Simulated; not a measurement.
Nudged elastic band run: CH$_{6}$BFO

The input (input.yaml):

```yaml
crystal:
  periodic: [false, false, false]
  atoms:
    - { symbol: B, position_ang: [-0.110642, -0.44428, -0.377421] }
    - { symbol: F, position_ang: [0.108742, -0.088751, 0.916602] }
    - { symbol: O, position_ang: [0.952444, -0.898686, -1.107005] }
    - { symbol: H, position_ang: [1.763327, -0.900816, -0.558146] }
    - { symbol: C, position_ang: [-1.548054, -0.336268, -0.999032] }
    - { symbol: H, position_ang: [-2.249706, -1.005745, -0.469075] }
    - { symbol: H, position_ang: [-1.951994, 0.684749, -0.880254] }
    - { symbol: H, position_ang: [-1.562727, -0.597862, -2.067987] }
    - { symbol: H, position_ang: [0.535196, 2.935932, 1.94452] }
    - { symbol: H, position_ang: [0.419713, 2.225326, 1.731396] }
basis:
  gaussian: { orbitals: "6-31G*" }
hamiltonian:
  xc: pbe
neb:
  order_check: false
  images: 8
  f_tol: 0.03
  max_iterations: 60
  climbing: false
  final_atoms:
    - { symbol: B, position_ang: [0.16370808, 0.38346793, -0.47370137] }
    - { symbol: F, position_ang: [-0.34512149, 0.70288484, 2.14663219] }
    - { symbol: O, position_ang: [1.29287588, -0.38087545, -0.4820757] }
    - { symbol: H, position_ang: [1.08623837, -1.30604237, -0.72692194] }
    - { symbol: C, position_ang: [-1.28305444, -0.09587652, -0.85497047] }
    - { symbol: H, position_ang: [-1.35598494, -1.15487378, -1.16275605] }
    - { symbol: H, position_ang: [-1.94041865, 0.05180466, 0.02188501] }
    - { symbol: H, position_ang: [-1.70356994, 0.52885963, -1.66496636] }
    - { symbol: H, position_ang: [0.38676966, 1.55123057, -0.18658256] }
    - { symbol: H, position_ang: [0.05485649, 1.29301948, 1.51705524] }
  initial_path:
    images:
      - { positions_ang: [[-0.110642, -0.44428, -0.377421], [0.108742, -0.088751, 0.916602], [0.952444, -0.898686, -1.107005], [1.763327, -0.900816, -0.558146], [-1.548054, -0.336268, -0.999032], [-2.249706, -1.005745, -0.469075], [-1.951994, 0.684749, -0.880254], [-1.562727, -0.597862, -2.067987], [0.535196, 2.935932, 1.94452], [0.419713, 2.225326, 1.731396]] }
      - { positions_ang: [[-0.08611138, -0.34226173, -0.29088237], [0.09246832, -0.01851593, 1.08358847], [1.00858167, -0.72328724, -1.01856718], [1.69967588, -0.94093418, -0.59997777], [-1.51564439, -0.27217893, -0.94511881], [-2.19002007, -0.98790024, -0.45376419], [-1.95753031, 0.72819413, -0.80800504], [-1.48715812, -0.49654496, -2.01903908], [0.44135116, 2.61084657, 1.57822588], [0.35068624, 2.01618152, 1.6071381]] }
      - { positions_ang: [[-0.06158075, -0.24024346, -0.20434373], [0.07619463, 0.05171913, 1.25057494], [1.06471934, -0.54788848, -0.93012937], [1.63602475, -0.98105236, -0.64180953], [-1.48323477, -0.20808986, -0.89120562], [-2.13033414, -0.97005549, -0.43845339], [-1.96306662, 0.77163927, -0.73575609], [-1.41158923, -0.39522792, -1.97009116], [0.34750632, 2.28576113, 1.21193176], [0.28165947, 1.80703703, 1.4828802]] }
      - { positions_ang: [[-0.03705013, -0.1382252, -0.1178051], [0.05992095, 0.1219542, 1.4175614], [1.12085701, -0.37248971, -0.84169155], [1.57237363, -1.02117054, -0.6836413], [-1.45082516, -0.14400078, -0.83729243], [-2.07064821, -0.95221073, -0.42314258], [-1.96860293, 0.8150844, -0.66350713], [-1.33602035, -0.29391088, -1.92114324], [0.25366147, 1.9606757, 0.84563763], [0.21263271, 1.59789255, 1.35862229]] }
      - { positions_ang: [[-0.0125195, -0.03620693, -0.03126646], [0.04364727, 0.19218926, 1.58454787], [1.17699469, -0.19709095, -0.75325373], [1.5087225, -1.06128871, -0.72547307], [-1.41841554, -0.07991171, -0.78337924], [-2.01096228, -0.93436598, -0.40783178], [-1.97413924, 0.85852954, -0.59125818], [-1.26045147, -0.19259384, -1.87219532], [0.15981663, 1.63559027, 0.47934351], [0.14360594, 1.38874806, 1.23436439]] }
      - { positions_ang: [[0.01796384, 0.05576507, -0.04196428], [-0.00678201, 0.2801488, 1.72121789], [1.21482045, -0.13955645, -0.68381714], [1.43349043, -1.10631387, -0.74422595], [-1.38897114, -0.05320155, -0.76737241], [-1.91165994, -0.95093584, -0.48490745], [-1.97285309, 0.78820239, -0.49102051], [-1.27610069, -0.06740255, -1.82741524], [0.14332481, 1.48173455, 0.24255434], [0.10306633, 1.28515845, 1.21054875]] }
      - { positions_ang: [[0.0543999, 0.13769078, -0.14989855], [-0.09136688, 0.38583281, 1.82757147], [1.23433431, -0.1998862, -0.63338178], [1.34667741, -1.15624599, -0.73989995], [-1.36249197, -0.06387029, -0.78927192], [-1.77274119, -1.00192033, -0.6543696], [-1.96474448, 0.60410296, -0.36279413], [-1.382968, 0.08166299, -1.78680302], [0.20418602, 1.49910856, 0.13527011], [0.09101387, 1.28712371, 1.28717537]] }
      - { positions_ang: [[0.09083596, 0.2196165, -0.25783282], [-0.17595175, 0.49151682, 1.93392504], [1.25384816, -0.26021595, -0.58294642], [1.2598644, -1.20617812, -0.73557395], [-1.33601279, -0.07453903, -0.81117144], [-1.63382244, -1.05290481, -0.82383175], [-1.95663587, 0.42000353, -0.23456775], [-1.48983531, 0.23072854, -1.7461908], [0.26504724, 1.51648256, 0.02798589], [0.07896141, 1.28908896, 1.363802]] }
      - { positions_ang: [[0.12727202, 0.30154222, -0.36576709], [-0.26053662, 0.59720083, 2.04027862], [1.27336202, -0.3205457, -0.53251106], [1.17305138, -1.25611024, -0.73124795], [-1.30953362, -0.08520778, -0.83307096], [-1.49490369, -1.1038893, -0.9932939], [-1.94852726, 0.23590409, -0.10634137], [-1.59670263, 0.37979409, -1.70557858], [0.32590845, 1.53385657, -0.07929834], [0.06690895, 1.29105422, 1.44042862]] }
      - { positions_ang: [[0.16370808, 0.38346793, -0.47370137], [-0.34512149, 0.70288484, 2.14663219], [1.29287588, -0.38087545, -0.4820757], [1.08623837, -1.30604237, -0.72692194], [-1.28305444, -0.09587652, -0.85497047], [-1.35598494, -1.15487378, -1.16275605], [-1.94041865, 0.05180466, 0.02188501], [-1.70356994, 0.52885963, -1.66496636], [0.38676966, 1.55123057, -0.18658256], [0.05485649, 1.29301948, 1.51705524]] }
```

Run as:

```bash
$ dft run input.yaml --threads 1 --pin off --max-ram 2048MiB --backend cpu --events-out ev --progress --plain --runs-dir out
```

Output, in part (warnings, iteration lines, the closing report on the highest movable image, with atoms numbered from 0):

```
NEB end point (image 0): max|allowed force component| = 8.789e-3 eV/Å (the criterion of neb.relax_end_points is 1.000e-2)
NEB end point (image 9): max|allowed force component| = 1.630e-2 eV/Å (the criterion of neb.relax_end_points is 1.000e-2)
NEB iter   1: max|band force component| = 1.618e1 eV/Å  barrier→ = 3.5393 eV  barrier← = 1.8853 eV  Δτ_max = 0.2000 Å  (256 SCF iters)
NEB iter   2: max|band force component| = 3.009e0 eV/Å  barrier→ = 2.5466 eV  barrier← = 0.8927 eV  Δτ_max = 0.2000 Å  (270 SCF iters)
NEB iter   3: max|band force component| = 1.518e0 eV/Å  barrier→ = 2.3963 eV  barrier← = 0.7424 eV  Δτ_max = 0.1989 Å  (235 SCF iters)
NEB iter   4: max|band force component| = 1.583e0 eV/Å  barrier→ = 2.3543 eV  barrier← = 0.7003 eV  Δτ_max = 0.1008 Å  (245 SCF iters)
NEB iter   5: max|band force component| = 5.381e-1 eV/Å  barrier→ = 2.3225 eV  barrier← = 0.6685 eV  Δτ_max = 0.1975 Å  (229 SCF iters)
NEB iter   6: max|band force component| = 9.490e-1 eV/Å  barrier→ = 2.2979 eV  barrier← = 0.6439 eV  Δτ_max = 0.1009 Å  (228 SCF iters)
NEB iter   7: max|band force component| = 7.198e-1 eV/Å  barrier→ = 2.2857 eV  barrier← = 0.6317 eV  Δτ_max = 0.1005 Å  (224 SCF iters)
NEB iter   8: max|band force component| = 8.037e-1 eV/Å  barrier→ = 2.3065 eV  barrier← = 0.6526 eV  Δτ_max = 0.0502 Å  (229 SCF iters)
NEB iter   9: max|band force component| = 7.976e-1 eV/Å  barrier→ = 2.2958 eV  barrier← = 0.6418 eV  Δτ_max = 0.0503 Å  (228 SCF iters)
NEB iter  10: max|band force component| = 6.158e-1 eV/Å  barrier→ = 2.2143 eV  barrier← = 0.5604 eV  Δτ_max = 0.0501 Å  (228 SCF iters)
NEB iter  11: max|band force component| = 8.596e-1 eV/Å  barrier→ = 2.1293 eV  barrier← = 0.4753 eV  Δτ_max = 0.0250 Å  (229 SCF iters)
NEB iter  12: max|band force component| = 9.021e-1 eV/Å  barrier→ = 2.0854 eV  barrier← = 0.4315 eV  Δτ_max = 0.0501 Å  (233 SCF iters)
NEB iter  13: max|band force component| = 9.214e-1 eV/Å  barrier→ = 1.9948 eV  barrier← = 0.3409 eV  Δτ_max = 0.0999 Å  (228 SCF iters)
NEB iter  14: max|band force component| = 1.052e0 eV/Å  barrier→ = 1.8492 eV  barrier← = 0.1952 eV  Δτ_max = 0.0502 Å  (221 SCF iters)
NEB iter  15: max|band force component| = 4.365e-1 eV/Å  barrier→ = 1.7827 eV  barrier← = 0.1287 eV  Δτ_max = 0.1003 Å  (230 SCF iters)
NEB iter  16: max|band force component| = 3.916e-1 eV/Å  barrier→ = 1.7419 eV  barrier← = 0.0879 eV  Δτ_max = 0.0998 Å  (221 SCF iters)
NEB iter  17: max|band force component| = 2.891e-1 eV/Å  barrier→ = 1.7407 eV  barrier← = 0.0867 eV  Δτ_max = 0.1003 Å  (225 SCF iters)
NEB iter  18: max|band force component| = 2.847e-1 eV/Å  barrier→ = 1.7318 eV  barrier← = 0.0778 eV  Δτ_max = 0.0999 Å  (220 SCF iters)
NEB iter  19: max|band force component| = 5.240e-1 eV/Å  barrier→ = 1.7222 eV  barrier← = 0.0682 eV  Δτ_max = 0.0500 Å  (224 SCF iters)
NEB iter  20: max|band force component| = 5.084e-1 eV/Å  barrier→ = 1.7318 eV  barrier← = 0.0778 eV  Δτ_max = 0.0500 Å  (227 SCF iters)
NEB iter  21: max|band force component| = 6.478e-1 eV/Å  barrier→ = 1.7445 eV  barrier← = 0.0906 eV  Δτ_max = 0.0999 Å  (231 SCF iters)
NEB iter  22: max|band force component| = 8.840e-1 eV/Å  barrier→ = 1.7661 eV  barrier← = 0.1121 eV  Δτ_max = 0.0996 Å  (220 SCF iters)
NEB iter  23: max|band force component| = 1.078e0 eV/Å  barrier→ = 1.7758 eV  barrier← = 0.1219 eV  Δτ_max = 0.0998 Å  (222 SCF iters)
NEB iter  24: max|band force component| = 1.172e0 eV/Å  barrier→ = 1.7837 eV  barrier← = 0.1297 eV  Δτ_max = 0.1994 Å  (222 SCF iters)
NEB iter  25: max|band force component| = 1.237e0 eV/Å  barrier→ = 1.7966 eV  barrier← = 0.1426 eV  Δτ_max = 0.1984 Å  (232 SCF iters)
NEB iter  26: max|band force component| = 1.485e0 eV/Å  barrier→ = 1.8155 eV  barrier← = 0.1616 eV  Δτ_max = 0.1986 Å  (223 SCF iters)
NEB iter  27: max|band force component| = 1.861e0 eV/Å  barrier→ = 1.9183 eV  barrier← = 0.2643 eV  Δτ_max = 0.1990 Å  (218 SCF iters)
NEB iter  28: max|band force component| = 2.313e0 eV/Å  barrier→ = 1.9479 eV  barrier← = 0.2939 eV  Δτ_max = 0.1996 Å  (217 SCF iters)
NEB iter  29: max|band force component| = 2.536e0 eV/Å  barrier→ = 1.9728 eV  barrier← = 0.3188 eV  Δτ_max = 0.2000 Å  (213 SCF iters)
NEB iter  30: max|band force component| = 2.230e0 eV/Å  barrier→ = 2.1407 eV  barrier← = 0.4867 eV  Δτ_max = 0.1996 Å  (225 SCF iters)
NEB iter  31: max|band force component| = 1.812e0 eV/Å  barrier→ = 2.3091 eV  barrier← = 0.6551 eV  Δτ_max = 0.2000 Å  (239 SCF iters)
NEB iter  32: max|band force component| = 3.062e0 eV/Å  barrier→ = 2.8627 eV  barrier← = 1.2087 eV  Δτ_max = 0.1001 Å  (230 SCF iters)
NEB iter  33: max|band force component| = 3.787e0 eV/Å  barrier→ = 2.8236 eV  barrier← = 1.1696 eV  Δτ_max = 0.0500 Å  (225 SCF iters)
NEB iter  34: max|band force component| = 3.742e0 eV/Å  barrier→ = 2.5894 eV  barrier← = 0.9354 eV  Δτ_max = 0.1015 Å  (228 SCF iters)
NEB iter  35: max|band force component| = 3.871e0 eV/Å  barrier→ = 2.2498 eV  barrier← = 0.5958 eV  Δτ_max = 0.1975 Å  (227 SCF iters)
NEB iter  36: max|band force component| = 2.460e0 eV/Å  barrier→ = 2.0824 eV  barrier← = 0.4284 eV  Δτ_max = 0.1990 Å  (228 SCF iters)
NEB iter  37: max|band force component| = 4.231e0 eV/Å  barrier→ = 2.3592 eV  barrier← = 0.7052 eV  Δτ_max = 0.0999 Å  (231 SCF iters)
NEB iter  38: max|band force component| = 3.427e0 eV/Å  barrier→ = 2.3885 eV  barrier← = 0.7346 eV  Δτ_max = 0.1000 Å  (224 SCF iters)
NEB iter  39: max|band force component| = 2.174e0 eV/Å  barrier→ = 2.3323 eV  barrier← = 0.6783 eV  Δτ_max = 0.2000 Å  (223 SCF iters)
NEB iter  40: max|band force component| = 2.761e0 eV/Å  barrier→ = 1.9424 eV  barrier← = 0.2884 eV  Δτ_max = 0.1020 Å  (232 SCF iters)
NEB iter  41: max|band force component| = 3.029e0 eV/Å  barrier→ = 1.8642 eV  barrier← = 0.2102 eV  Δτ_max = 0.0503 Å  (226 SCF iters)
NEB iter  42: max|band force component| = 1.718e0 eV/Å  barrier→ = 1.8031 eV  barrier← = 0.1492 eV  Δτ_max = 0.1000 Å  (227 SCF iters)
NEB iter  43: max|band force component| = 1.085e0 eV/Å  barrier→ = 1.7984 eV  barrier← = 0.1444 eV  Δτ_max = 0.2000 Å  (222 SCF iters)
NEB iter  44: max|band force component| = 9.381e-1 eV/Å  barrier→ = 1.7435 eV  barrier← = 0.0895 eV  Δτ_max = 0.1987 Å  (226 SCF iters)
NEB iter  45: max|band force component| = 5.447e-1 eV/Å  barrier→ = 1.6991 eV  barrier← = 0.0452 eV  Δτ_max = 0.1999 Å  (225 SCF iters)
NEB iter  46: max|band force component| = 9.195e-1 eV/Å  barrier→ = 1.6978 eV  barrier← = 0.0438 eV  Δτ_max = 0.1009 Å  (221 SCF iters)
NEB iter  47: max|band force component| = 3.956e-1 eV/Å  barrier→ = 1.6977 eV  barrier← = 0.0437 eV  Δτ_max = 0.0752 Å  (228 SCF iters)
NEB iter  48: max|band force component| = 4.316e-1 eV/Å  barrier→ = 1.6976 eV  barrier← = 0.0436 eV  Δτ_max = 0.0354 Å  (227 SCF iters)
NEB iter  49: max|band force component| = 1.695e-1 eV/Å  barrier→ = 1.6976 eV  barrier← = 0.0436 eV  Δτ_max = 0.0374 Å  (229 SCF iters)
NEB iter  50: max|band force component| = 9.109e-2 eV/Å  barrier→ = 1.6976 eV  barrier← = 0.0436 eV  Δτ_max = 0.0374 Å  (224 SCF iters)
NEB iter  51: max|band force component| = 1.186e-1 eV/Å  barrier→ = 1.6976 eV  barrier← = 0.0436 eV  Δτ_max = 0.0188 Å  (220 SCF iters)
NEB iter  52: max|band force component| = 3.789e-2 eV/Å  barrier→ = 1.6976 eV  barrier← = 0.0436 eV  Δτ_max = 0.0374 Å  (224 SCF iters)
NEB iter  53: max|band force component| = 5.004e-2 eV/Å  barrier→ = 1.6976 eV  barrier← = 0.0436 eV  Δτ_max = 0.0187 Å  (218 SCF iters)
NEB iter  54: max|band force component| = 5.200e-2 eV/Å  barrier→ = 1.6976 eV  barrier← = 0.0436 eV  Δτ_max = 0.0093 Å  (226 SCF iters)
NEB iter  55: max|band force component| = 3.306e-2 eV/Å  barrier→ = 1.6976 eV  barrier← = 0.0436 eV  Δτ_max = 0.0093 Å  (222 SCF iters)
NEB iter  56: max|band force component| = 2.110e-2 eV/Å  barrier→ = 1.6976 eV  barrier← = 0.0436 eV  Δτ_max = 0.0000 Å  (423 SCF iters)
Total energy: -6568.04845165 eV, -241.3713286151 hartree
Atom 0 at     0.187207     0.331765    -0.464221 Å, force     0.000330    -0.000682     0.000500 eV/Å
Atom 1 at    -0.392950     1.014235     1.986552 Å, force    -0.000582    -0.000571     0.000722 eV/Å
Atom 2 at     1.231522    -0.532566    -0.297946 Å, force     0.000114     0.000631    -0.000365 eV/Å
Atom 3 at     0.940793    -1.462732    -0.394341 Å, force    -0.000109     0.000068    -0.000223 eV/Å
Atom 4 at    -1.278076    -0.104834    -0.848422 Å, force     0.000154    -0.000241    -0.000329 eV/Å
Atom 5 at    -1.287759    -0.700032    -1.781743 Å, force    -0.000098    -0.000417     0.000500 eV/Å
Atom 6 at    -1.712322    -0.743384    -0.056516 Å, force    -0.000233     0.000599     0.000254 eV/Å
Atom 7 at    -1.960044     0.748375    -0.990855 Å, force     0.000127     0.000250    -0.000574 eV/Å
Atom 8 at     0.532613     1.500752    -0.366906 Å, force    -0.000317     0.000219     0.000007 eV/Å
Atom 9 at     0.095314     1.522020     1.347995 Å, force     0.000614     0.000144    -0.000491 eV/Å
Dipole moment:    -0.064732    -0.210507    -0.287248 e Å
```

The run converged. The profile has 2 maxima (images 1, 8) with wells between them (image 2): this band takes more than one step, which may be the mechanism or a detour left from its start path. No image climbed, so the highest image needn't sit at the top of the path. The orbitals stay closed-shell, which can raise the energy where a bond breaks towards radicals; this wasn't checked here.

Final band (atoms are numbered from 1 in the order of the input):

| image | path coordinate (Å) | energy (eV) | B1–F2 (Å) | H9–H10 (Å) | B1–H9 (Å) |
| --- | --- | --- | --- | --- | --- |
| 0 | 0.00 | 0.00 | 1.36 | 0.75 | 4.15 |
| 1 | 1.53 | 0.02 | 1.36 | 0.75 | 4.17 |
| 2 | 3.06 | 0.00 | 1.36 | 0.75 | 4.31 |
| 3 | 4.59 | 0.07 | 1.35 | 0.75 | 4.16 |
| 4 | 6.12 | 0.07 | 1.35 | 0.75 | 3.81 |
| 5 | 7.65 | 0.10 | 1.35 | 0.75 | 3.23 |
| 6 | 9.17 | 0.98 | 1.42 | 0.78 | 1.94 |
| 7 | 10.70 | 1.66 | 2.66 | 1.78 | 1.22 |
| 8 | 12.22 | 1.70 | 2.61 | 1.77 | 1.22 |
| 9 | 13.75 | 1.65 | 2.69 | 1.75 | 1.22 |

Run time: 14 min on 1 thread of Arm Neoverse V1, with other jobs on the host, peak memory 0.13 GiB.
